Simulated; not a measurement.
Harmonic frequencies (cm⁻¹) at PBE0-D4/def2-TZVP from the program: 74, 85, 115, 202, 203, 279, 380, 415, 468, 556, 1116, 1173, 1199, 1478, 1489, 1499, 1941, 2307, 2996, 3061, 3073.

Each molecule was computed in one conformer, which needn't be the lowest.

Q: Which molecule is it?
A. `O=CCBr`
B. `[SiH3]/C=C1C=N\1`
C. `F/C=C/Br`
D. `C[O][InH][C]#N`

A: D.

Wall times of runs on species here: PBE0-D4/def2-TZVP vibrational analysis (4 runs), 68 s to 3.7 min each. They ran on 2 to 4 threads of various Arm Neoverse and Intel Xeon processors. Shared hosts; development build.
